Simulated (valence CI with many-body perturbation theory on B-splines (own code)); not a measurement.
## W3+: electric-dipole lines

Method: valence CI with perturbative core correlation (CI+MBPT): three valence electrons over a frozen Dirac-Fock core [Xe] 4f14, radial functions for each j: 9 s, 9 p, 10 d, 8 f, 5 g, 3 h, 1 i, with the one-electron correlation potential Σ1, the two-electron term Σ2, the three-electron term Σ3, Breit, model QED; selected CI, second order for the rest, scaled by the run's own slope (own B-spline code, finite nucleus).

Against 53 firmly paired measured levels this calculation errs by 1247 cm⁻¹ on average and by 2882 at most. With 11 doubtful pairs counted in, the figures over all 64 are 1259 and 2882. The measured levels come from a selection out of J. Phys. B 45, 035001 (2012).

Lines 51 to 100 of 237 in falling wavelength, among levels below 116356 cm⁻¹, chosen from the strongest by gf and those to the six lowest levels. Wavelengths and rates use the calculated energies, and at a given line strength a rate goes as λ⁻³, so a wrong wavelength makes a wrong rate. Electric multipoles are in the length gauge with retardation, E1 and E2 with the static RPA response of the core. Weak lines are less certain than strong ones. Lines between different terms over intervals too small for the method are left out, as are lines whose strength nearly cancels. Where a level lies close to another of its J and parity, the split of strength between their lines is uncertain. The highest levels of a list are the least certain.

Where both levels of a line are paired with measured ones, from J. Phys. B 45, 035001 (2012), the wavelength that these give stands beside the calculated one, and Miss is how far the calculated wavelength lies from it. The measured values were transcribed from the pages of the source, so a misread entry can't be ruled out. A question mark means that the comparison is doubtful, for a reason given below the table.

Names give the largest LS component (configuration and term), which can be under half, so a name can repeat, a term be missing and a line seem to break the LS rules; names also repeat where a configuration has a term twice. Letters in brackets count levels of one name in rising energy.

```tsv
λ vac (nm)	λ from measured levels	Miss (%)	Upper	Lower	A (s⁻¹)	S (a.u.) with core polarisation	S without
168.9	167.7	+0.73	5d²6p ²F°_7/2 [a]	5d²6s ⁴F_9/2	1.13e+08	2.16e+00	2.63e+00
167.2	166.7	+0.31	5d²6p ⁴G°_9/2 [a]	5d²6s ⁴F_7/2	2.12e+08	4.89e+00	5.97e+00
166.8	164.9	+1.1 ?	5d²6p ²G°_7/2 [a]	5d²6s ²F_5/2	2.19e+08	4.01e+00	4.79e+00
166.0	165.2	+0.52 ?	5d²6p ⁴S°_3/2	5d²6s ⁴P_5/2	1.40e+08	1.27e+00	1.55e+00
165.2	164.5	+0.43 ?	5d²6p ⁴D°_5/2 [b]	5d²6s ²F_7/2	2.21e+08	2.95e+00	3.53e+00
165.2	163.9	+0.77 ?	5d²6p ²P°_1/2	5d²6s ²D_3/2	2.40e+08	1.07e+00	1.29e+00
164.8	163.3	+0.90	5d²6p ⁴D°_3/2 [c]	5d²6s ⁴P_3/2	1.19e+08	1.05e+00	1.28e+00
163.9	163.2	+0.47	5d²6p ⁴F°_7/2	5d²6s ⁴F_7/2	1.13e+08	1.96e+00	2.40e+00
163.4	161.9	+0.93 ?	5d²6p ⁴D°_5/2 [b]	5d²6s ²D_3/2	1.05e+08	1.35e+00	1.63e+00
162.6	160.8	+1.1 ?	5d²6p ²G°_7/2 [b]	5d²6s ⁴P_5/2	1.14e+08	1.93e+00	2.30e+00
162.0	161.2	+0.48 ?	5d²6p ⁴G°_9/2 [b]	5d²6s ⁴F_9/2	9.09e+07	1.91e+00	2.33e+00
160.4	159.3	+0.72 ?	5d²6p ²F°_7/2 [b]	5d²6s ²F_5/2	1.55e+08	2.52e+00	3.05e+00
160.1	159.1	+0.59 ?	5d²6p ⁴D°_3/2 [c]	5d²6s ²F_5/2	2.04e+08	1.65e+00	1.98e+00
157.7	157.2	+0.32 ?	5d²6p ⁴F°_5/2 [b]	5d²6s ⁴F_5/2	1.63e+08	1.89e+00	2.28e+00
157.7	156.6	+0.66	5d²6p ²F°_7/2 [a]	5d²6s ⁴F_7/2	7.99e+07	1.24e+00	1.50e+00
156.7	155.4	+0.89	5d²6p ⁴S°_3/2	5d²6s ⁴P_1/2	1.33e+08	1.01e+00	1.23e+00
156.5	155.8	+0.44	5d²6p ⁴D°_5/2 [a]	5d²6s ⁴F_7/2	1.60e+08	1.82e+00	2.21e+00
156.4	155.6	+0.52 ?	5d²6p ⁴D°_5/2 [b]	5d²6s ⁴P_5/2	1.43e+08	1.61e+00	1.95e+00
156.2	154.9	+0.87 ?	5d²6p ²F°_5/2 [b]	5d²6s ²F_5/2	5.91e+07	6.67e-01	8.00e-01
154.5	152.8	+1.1 ?	5d²6p ²G°_7/2 [b]	5d²6s ²F_5/2	6.85e+07	9.99e-01	1.16e+00
154.4	153.4	+0.67 ?	5d²6p ²P°_1/2	5d²6s ⁴P_3/2	4.68e+08	1.70e+00	2.06e+00
154.0	153.3	+0.48	5d²6p ⁴F°_7/2	5d²6s ⁴F_5/2	1.32e+08	1.91e+00	2.30e+00
153.4	154.4	-0.65 ?	5d²6p ⁴D°_3/2 [a]	5d²6s ⁴F_5/2	9.06e+07	6.45e-01	7.81e-01
152.6	152.3	+0.18 ?	5d²6p ²F°_7/2 [b]	5d²6s ⁴F_9/2	8.35e+07	1.17e+00	1.42e+00
152.5	151.9	+0.42	5d²6p ⁴P°_3/2	5d²6s ⁴P_3/2	1.64e+08	1.15e+00	1.39e+00
152.3	152.0	+0.15	5d²6p ⁴D°_1/2 [a]	5d²6s ⁴F_3/2	3.08e+08	1.07e+00	1.30e+00
152.2	151.6	+0.38	5d²6p ⁴G°_11/2	5d²6s ⁴F_9/2	1.01e+09	2.11e+01	2.54e+01
152.0	151.5	+0.33 ?	5d²6p ⁴F°_5/2 [b]	5d²6s ⁴F_3/2	3.86e+08	4.02e+00	4.85e+00
151.6	151.0	+0.42 ?	5d²6p ⁴G°_9/2 [b]	5d²6s ⁴F_7/2	6.91e+08	1.19e+01	1.43e+01
149.5	149.2	+0.21	5d²6p ²H°_9/2	5d²6s ⁴F_9/2	2.64e+08	4.36e+00	5.28e+00
149.2	147.6	+1.1 ?	5d²6p ²D°_3/2	5d²6s ⁴F_3/2	5.26e+08	3.45e+00	4.16e+00
148.9	148.1	+0.54 ?	5d²6p ⁴D°_5/2 [b]	5d²6s ²F_5/2	9.11e+07	8.90e-01	1.06e+00
148.5	147.5	+0.65	5d²6p ²F°_7/2 [a]	5d²6s ⁴F_5/2	3.69e+08	4.77e+00	5.70e+00
148.4	147.7	+0.50	5d²6p ²G°_7/2 [a]	5d²6s ⁴F_7/2	2.39e+08	3.09e+00	3.72e+00
148.0	148.9	-0.60 ?	5d²6p ⁴D°_3/2 [a]	5d²6s ⁴F_3/2	1.46e+08	9.35e-01	1.13e+00
147.7	147.0	+0.48	5d²6p ⁴P°_3/2	5d²6s ⁴P_1/2	4.55e+08	2.90e+00	3.49e+00
147.4	146.8	+0.44	5d²6p ⁴D°_5/2 [a]	5d²6s ⁴F_5/2	2.19e+08	2.08e+00	2.50e+00
147.3	146.4	+0.57 ?	5d²6p ²G°_7/2 [b]	5d²6s ⁴F_9/2	1.39e+08	1.76e+00	2.14e+00
147.2	146.6	+0.40 ?	5d²6p ²G°_7/2 [b]	5d³ ²D_5/2 [b]	6.52e+07	8.20e-01	9.70e-01
145.3	145.2	+0.06	5d²6p ⁴D°_3/2 [b]	5d²6s ⁴F_5/2	9.73e+07	5.89e-01	7.20e-01
143.4	143.2	+0.15 ?	5d²6p ²F°_7/2 [b]	5d²6s ⁴F_7/2	6.96e+07	8.10e-01	9.80e-01
142.4	141.8	+0.45	5d²6p ⁴D°_5/2 [a]	5d²6s ⁴F_3/2	7.89e+07	6.75e-01	8.05e-01
140.7	140.4	+0.18	5d²6p ²H°_9/2	5d²6s ⁴F_7/2	5.25e+07	7.21e-01	8.65e-01
140.6	140.9	-0.21	5d²6p ⁴D°_1/2 [b]	5d²6s ⁴F_3/2	4.92e+08	1.35e+00	1.61e+00
140.3	139.6	+0.50	5d²6p ²G°_7/2 [a]	5d²6s ⁴F_5/2	5.54e+07	6.04e-01	7.39e-01
140.0	139.6	+0.29	5d²6p ²F°_5/2 [b]	5d²6s ⁴F_7/2	1.14e+08	9.27e-01	1.12e+00
140.0	139.5	+0.32	5d²6p ²F°_5/2 [a]	5d²6s ⁴F_5/2	1.80e+08	1.46e+00	1.77e+00
138.7	138.0	+0.51 ?	5d²6p ²G°_7/2 [b]	5d²6s ⁴F_7/2	1.49e+08	1.57e+00	1.88e+00
135.5	135.4	+0.06	5d²6p ⁴D°_3/2 [c]	5d²6s ⁴F_5/2	3.67e+08	1.80e+00	2.17e+00
134.1	134.1	+0.02 ?	5d²6p ⁴D°_5/2 [b]	5d²6s ⁴F_7/2	1.53e+08	1.09e+00	1.32e+00
```

Over the 24 lines with a measured wavelength and no question mark the mean size of the miss is 0.42 %, the median 0.44 % and the largest 0.90 %. With the 26 doubtful ones counted in, the figures over all 50 are 0.52 %, 0.48 % and 1.1 %.

Doubtful pairings, in cm⁻¹ above the measured ground level. Weight is the share of the computed level that has the source's configuration and term, or its configuration where the label shows no term; it is summed over the four largest components and can fall short. A dash means that none of the four has the name.

```tsv
Level	Label in the source	Measured	Computed	Difference	Weight %	Doubt
5d²6s ²F_5/2	5d2 6s 4P	46087.6	47881.6	+1794	22	the computed level leads with another term
5d²6s ⁴P_5/2	5d2 6s 2F	49337.0	51103.8	+1767	37	the computed level leads with another term
5d²6p ⁴F°_5/2 [b]	5d2(3P) 6p 4D°	98691.8	99959.1	+1267	–	the computed level leads with another term
5d²6p ²D°_3/2	5d2(3F) 6p 2D°	100449.9	101201.2	+751	51	several other levels of its configuration are doubtful pairs
5d²6p ⁴D°_3/2 [a]	5d2(1D) 6p 2D°	99867.2	101757.9	+1891	10	the computed level leads with another term; another computed level of its J and parity would differ by only +1334
5d²6p ⁴G°_9/2 [b]	5d2(3F) 6p 4F°	105263.4	106429.2	+1166	22	the computed level leads with another term
5d²6p ²F°_7/2 [b]	5d2(1G) 6p 2G°	108872.0	110216.2	+1344	–	the computed level leads with another term
5d²6p ²G°_7/2 [b]	5d2(3F) 6p 4D°	111515.2	112591.5	+1076	27	the computed level leads with another term
5d²6p ²P°_1/2	5d2(3P) 6p 4P°	112861.2	114396.7	+1536	35	the computed level leads with another term
5d²6p ⁴D°_5/2 [b]	5d2(3F) 6p 2D°	113621.0	115052.8	+1432	27	the computed level leads with another term
```

Timing: the run behind this took 3.1 min of wall time on one thread of Intel Xeon at 2.3 GHz. The host was shared, so the time is rough.
